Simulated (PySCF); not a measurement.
Polarisability and C₆ of Ra+ (radium, charge +1)

[Rn] 7s1, 2S determinant. All numbers are calculated (PySCF 2.14, the spin-free X2C one-electron Hamiltonian (Gaussian nucleus), in ANO-RCC-VTZP). Coupled (time-dependent) response in atomic units; α is the mean over directions. The basis has no added diffuse functions, which lowers α and C₆.

```json
{"method": "PBEsol", "mean α (bohr³)": "106.3", "C₆ (like pair)": "1194", "S(−4)": "7563"}
```

S(−4) is the Cauchy moment in α(ω) = α(0) + S(−4) ω² + …

α(iu) at PBEsol:

| u (hartree) | α(iu) (bohr³) |
| --- | --- |
| 0 | 106.3 |
| 0.0500 | 90.57 |
| 0.100 | 64.42 |
| 0.200 | 34.31 |
| 0.300 | 22.67 |
| 0.500 | 13.78 |
| 0.750 | 9.172 |
| 1.00 | 6.672 |
| 1.50 | 4.054 |
| 2.00 | 2.760 |
| 3.00 | 1.547 |
| 5.00 | 0.6979 |

A single London oscillator, α(iu) = α/(1 + u²/ω²), gives C₆ = (3/4) ω α². Matching the computed C₆ needs ω = 4 × 1194 / (3 × 106.3²) = 0.141 hartree.

For an ion, C₆ is the dispersion term alone; charge-induced terms of lower order in 1/R come first.

Spin-orbit coupling, which splits the p, d and f shells strongly at this Z, is absent.
